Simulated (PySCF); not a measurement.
Results of a calculation; reference values are marked as such.
## CH3ClFGe

The system: CH3ClFGe, a small molecule (built as: Ge site whose three back bonds go to CH3, F, Cl); neutral, doublet. The structure, one conformer, was relaxed in the gas phase by PBE0-D3(BJ)/def2-SVP. No frequency run checks that it is a minimum.

SMILES: [CH3][Ge]([F])[Cl]

Coordinates in Å:
```
Ge1     0.966    0.048   -0.628
C2     -0.903   -0.051   -0.037
F3      1.561    1.599   -0.087
Cl4     2.110   -1.427    0.482
H5     -0.903    0.131    1.049
H6     -1.302   -1.050   -0.253
H7     -1.499    0.717   -0.548
```

EPR values by unrestricted B3LYP, IGLO-III on C Cl F, def2-TZVP-core on Ge, pcH-1 on H (-core: s and p functions uncontracted, three tight s functions added).

(1) Predict g and the largest hyperfine couplings. Where does the spin sit?

(2) How do the isotropic couplings move with BHandHLYP?

## Answers

(1) g = 1.9925, 2.0026, 2.0102. The spin sits on Ge1 (67 %, bonded to 1 C + 1 Cl + 1 F) by Mulliken populations.
| atom | isotope | isotropic (MHz) | dipolar, principal values (MHz) |
| --- | --- | --- | --- |
| F3 | 19F | 172.8 | -144.6, -135.5, 280.1 |
| Ge1 | 73Ge | -353.0 | -51.3, 25.3, 26.0 |
| C2 | 13C | 103.8 | -16.9, -16.3, 33.1 |
| Cl4 | 35Cl | 22.8 | -26.0, -23.6, 49.6 |
| H5 | 1H | 34.0 | -8.6, -0.1, 8.7 |
| H7 | 1H | -12.1 | -8.7, -2.1, 10.8 |

(2) F3 172.8 to 200.2 MHz, Ge1 -353.0 to -372.8 MHz, C2 103.8 to 106.3 MHz, Cl4 22.8 to 25.5 MHz.

Hyperfine couplings lack scalar relativity, which matters from Cu on.

Of two timed runs behind this (inputs of 7 atoms), the shorter took 73 s of wall time and the longer 82 s, on one thread of Arm Neoverse V1. The hosts were shared, so the times are rough.
